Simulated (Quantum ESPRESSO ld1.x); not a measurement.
The numbers below are computed, except where a source is named.
Q: The aim is neutral americium in [Rn] 5f7 7s2. This ld1.x (Quantum ESPRESSO 7.5) run was made with `OMP_NUM_THREADS=1 ld1.x < ld1.in > ld1.out`. Can the result be used? Name any fault.

```
 &input
    iswitch=1,
    rel=1,
    lsd=1,
    dft='PW',
    config='[Rn] 5f7 7s2',
    verbosity='high',
    atom='D2',
    prefix='ld1',
    max_out_wfc=37,
    file_charge='ld1.rho',
 /
```

Output (excerpt):

```
     Program LD1 v.7.5 starts

WARNING: Atom  D not found
```

A: No (crashed). The line at issue: atom='D2'. The symbol names no element; the program warns, takes a nuclear charge of zero and dies without a result. The sound input gives -30375.704 hartree.

Cost: of two timed runs behind this (1 unconverged or failed), the shorter lasted 1.5 s of wall time and the longer 1.9 s, on one thread of Intel Xeon at 2.6 GHz. The hosts were shared, so the times are rough.
